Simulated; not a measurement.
Isolated molecules relaxed with PBE0-D4/def2-TZVP; ΔE leaves out vibrations. CCSD(T)/CBS is the MP2 limit (def2-TZVPP, def2-QZVPP) plus CCSD(T) − MP2 in def2-TZVPP, frozen cores. This one scheme is used for every species. One conformer a species, not always the lowest.

`C#CC(C)(F)Cl` + `[SiH3]P` → `C#C[SiH2]P` + `CC(F)Cl`  (formal exchange of groups at a C–C bond)

`C#CC(C)(F)Cl`:

Cartesian coordinates in Å:
```
C -0.350 -0.609 2.191
C 0.052 -0.150 1.160
C 0.495 0.398 -0.112
C -0.392 0.011 -1.269
F 0.542 1.762 -0.024
Cl 2.174 -0.166 -0.423
H -0.697 -1.014 3.113
H -0.425 -1.073 -1.370
H 0.001 0.453 -2.184
H -1.399 0.387 -1.081
```

`[SiH3]P`:

Cartesian coordinates in Å:
```
Si 0.778 0.107 -0.232
P -1.402 0.508 0.182
H 1.581 1.081 0.552
H 1.020 0.337 -1.680
H 1.215 -1.271 0.117
H -1.356 -0.060 1.484
H -1.836 -0.702 -0.424
```

`C#C[SiH2]P`:

```xyz
9

C     0.705   -0.355    2.416
C     0.309    0.084    1.365
Si   -0.280    0.700   -0.247
P     0.485   -0.698   -1.839
H     1.055   -0.738    3.347
H     0.295    2.047   -0.493
H    -1.760    0.803   -0.202
H    -0.453   -1.713   -1.509
H    -0.355   -0.131   -2.838
```

`CC(F)Cl`:

```xyz
8

C     0.183   -0.020   -0.786
C    -0.064    0.111    0.687
F     0.831   -0.647    1.381
Cl   -1.709   -0.429    1.113
H    -0.521    0.599   -1.342
H     1.200    0.309   -1.008
H     0.066   -1.059   -1.094
H     0.015    1.136    1.050
```

| level | ΔE (eV) |
| --- | --- |
| MP2/def2-QZVPP | -0.76 |
| SCS-MP2/def2-QZVPP | -0.77 |

Problem. What does CCSD(T)/CBS give? (An estimate is asked.)

Solution. The program gave: -0.77 eV. The listed levels differ from it by 0.01, 0.00 eV.

Largest T1 diagnostic among the species: 0.014.

In def2-TZVPP, CCSD(T) changes the Hartree–Fock value by +0.11 eV (the triples alone add +0.02 eV) and MP2 changes it by +0.11 eV. From PBE to PBE0 (25 % exact exchange), in def2-TZVPP and without D4, ΔE moves by −0.03 eV.

CCSD(T)/CBS has its own doubt, a few kJ/mol and more with outer-core shells, so smaller differences from it don't rank the levels.

Wall times of runs on species here (7 to 10 atoms): PBE0-D4/def2-TZVPP single point (4 runs), 2.1 to 4.2 s each on 2 to 4 threads; CCSD(T)/def2-QZVPP single point, 16 s on one NVIDIA H100 GPU, with 2 threads; MP2/def2-QZVPP single point (3 runs), 16 to 26 s each on 2 to 4 threads; PBE0-D4/def2-TZVP relaxation (4 runs), 15 to 34 s each on 2 to 4 threads; CCSD(T)/def2-TZVPP single point (4 runs), 14 s to 3 min each on 2 to 4 threads; PBE0-D4/def2-TZVP vibrational analysis (3 runs), 86 s to 2.7 min each on 2 threads. The processor was Arm Neoverse V1 (where recorded). Some hosts and some GPUs were shared with other jobs. The program was a development build.
